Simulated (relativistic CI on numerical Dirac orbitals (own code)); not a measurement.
**Level scheme of Cm XXXV**

Calculated at this level of theory: Dirac-Coulomb-Breit CI, separate exchange-only KLI orbitals for each configuration, model QED, unscaled Slater integrals (own radial code, finite nucleus).

CI space (outside the closed core [Kr]): 4d10 4f14 5s2, 4d10 4f14 5s 5p, 4d10 4f14 5s 5d, 4d10 4f14 5s 5f, 4d10 4f13 5s2 5p, 4d10 4f14 5p 5d, 4d10 4f14 5s 5g, 4d10 4f13 5s2 5d, 4d10 4f14 5s 6s, 4d10 4f14 5p 5g, 4d10 4f14 5d 5f, 4d10 4f14 5s 6p, 4d10 4f13 5s2 5f, 4d10 4f14 5s 6d, 4d10 4f13 5s2 6s, 4d9 4f14 5s2 5p, 4d10 4f14 5p2, 4d10 4f13 5p3, 4d10 4f13 5p2 5d, 4d10 4f14 5d2, 4d10 4f13 5p 5d2, 4d10 4f13 5d3, 4d10 4f14 5f2, 4d10 4f13 5p 5f2, 4d10 4f13 5d 5f2, 4d10 4f14 5p 5f, 4d10 4f13 5p2 5f, 4d10 4f13 5p 5d 5f, 4d10 4f14 5g2, 4d10 4f13 5p 5g2, 4d10 4f13 5d 5g2, 4d10 4f14 5d 5g, 4d10 4f13 5p 5d 5g, 4d10 4f13 5d2 5g. Double excitations out of closed p, d and f shells are left out; levels of such configurations are missing from the list, as are those of other unlisted configurations, and high levels can miss mixing partners. These lack a partner that the ground configuration has and come out too high: 4d10 4f13 5s2 6s, 4d9 4f14 5s2 5p, 4d10 4f13 5s2 5f.

```tsv
No.	Configuration	Term	J	E (eV)	%	Next component (%)	Landé g	Lifetime (s)
1	4d10 4f14 5s2	1S	0	0.000	99			
2	4d10 4f14 5s 5p	3P°	0	67.849	100			
3	4d10 4f14 5s 5p	3P°	1	73.357	74	26 1P°	1.365	4.85e-11
4	4d10 4f14 5p2	3P	0	153.723	69	30 1S		8.21e-12
5	4d10 4f14 5s 5p	3P°	2	165.092	100		1.497	2.10e-07
6	4d10 4f14 5s 5p	1P°	1	176.607	74	26 3P°	1.129	1.11e-12
7	4d10 4f14 5p2	3P	1	245.666	100		1.498	1.44e-12
8	4d10 4f14 5p2	1D	2	246.866	64	33 3P	1.162	2.31e-12
9	4d10 4f13 5s2 5p	3D	3	262.803	57	28 3F	1.204	1.83e-08
10	4d10 4f13 5s2 5p	3G	4	263.350	43	33 1G	1.075	2.49e-02
11	4d10 4f13 5s2 5p	3G	3	277.591	75	18 1F	0.815	2.66e-07
12	4d10 4f13 5s2 5p	3F	2	278.935	42	33 1D	0.893	8.45e-11
13	4d10 4f14 5s 5d	3D	1	287.776	100		0.496	7.58e-13
14	4d10 4f14 5s 5d	3D	2	290.316	76	21 1D	1.129	7.09e-13
15	4d10 4f14 5s 5d	3D	3	305.585	100		1.331	2.17e-12
16	4d10 4f14 5s 5d	1D	2	310.334	71	23 3D	1.063	2.08e-12
17	4d10 4f14 5p2	3P	2	345.097	60	36 1D	1.299	7.23e-13
18	4d10 4f14 5p2	1S	0	350.211	69	31 3P		8.47e-13
19	4d10 4f13 5s2 5p	3G	5	359.776	100		1.195	2.00e-07
20	4d10 4f14 5p 5d	3F°	2	360.266	76	19 1D°	0.756	1.23e-11
21	4d10 4f13 5s2 5p	1D	2	360.407	53	45 3D	1.062	1.41e-09
22	4d10 4f13 5s2 5p	1F	3	361.724	43	39 3D	1.134	7.80e-09
23	4d10 4f13 5s2 5p	3F	4	363.167	72	24 1G	1.176	1.89e-07
24	4d10 4f14 5p 5d	3D°	1	371.378	53	29 1P°	0.823	5.83e-13
25	4d10 4f13 5s2 5p	3D	1	373.245	100		0.491	2.73e-09
26	4d10 4f13 5s2 5p	3G	4	375.332	53	42 1G	1.033	1.96e-07
27	4d10 4f13 5s2 5p	3F	2	376.598	55	31 3D	0.861	5.32e-09
28	4d10 4f13 5s2 5p	3F	3	377.717	49	26 1F	0.991	9.06e-08
29	4d10 4f14 5p 5d	3P°	2	384.111	48	34 3D°	1.281	2.04e-12
30	4d10 4f14 5p 5d	3F°	3	384.263	53	26 1F°	1.110	2.83e-12
31	4d10 4f14 5s 5f	3F°	3	449.609	41	39 1F°	1.042	1.99e-12
32	4d10 4f14 5s 5f	3F°	2	452.042	95	3 4d10 4f14 5p 5d 3D°	0.685	1.24e-12
33	4d10 4f14 5s 5f	3F°	4	455.438	93	6 4d10 4f14 5p 5d 3F°	1.248	2.56e-12
34	4d10 4f14 5s 5f	3F°	3	457.334	57	34 1F°	1.051	1.22e-12
35	4d10 4f14 5p 5d	3D°	2	461.835	47	27 1D°	1.009	5.23e-13
36	4d10 4f14 5p 5d	3P°	0	463.395	100			5.64e-13
37	4d10 4f14 5p 5d	3P°	1	464.427	62	35 3D°	1.134	5.45e-13
38	4d10 4f14 5p 5d	3D°	3	468.437	34	33 3F°	1.139	5.20e-13
39	4d10 4f14 5p 5d	3F°	4	475.413	94	6 4d10 4f14 5s 5f 3F°	1.248	1.08e-12
40	4d10 4f14 5p 5d	3P°	2	478.823	48	36 1D°	1.254	1.04e-12
41	4d10 4f13 5s2 5d	3P°	2	481.270	66	26 3D°	1.360	8.25e-13
42	4d10 4f13 5s2 5d	3H°	5	483.564	50	40 1H°	1.030	7.48e-13
43	4d10 4f13 5s2 5d	3F°	3	484.960	42	40 3D°	1.150	7.66e-13
44	4d10 4f13 5s2 5d	3G°	4	486.003	44	26 3F°	1.070	7.41e-13
45	4d10 4f14 5p 5d	1P°	1	488.782	67	20 3P°	1.035	8.98e-13
```

Energies count from the lowest computed level; ° marks odd parity; lifetimes are radiative, by E1, M1, E2, M2, E3 decay to levels of this space only; some are left blank where a channel outside the calculation adds to the decay or the decay crosses a small, uncertain gap.

The mean weight of the leading LS term, summed over parents, in these 45 levels is 68 %, and that of the leading jj configuration (from the same eigenvectors) 97 %, so jj coupling describes them better and the LS labels are nominal.

At this charge energies of transitions that change n are usually good to better than 1 %, and those within a shell (Δn = 0) to a few per cent.

LS names give the leading component of a level, which can be under half, so a name can repeat, a term be missing and a line seem to break the LS rules.

The run behind this took 8.9 s of wall time on one thread of AMD EPYC 9R45 (Zen 5). The host was shared with other jobs.
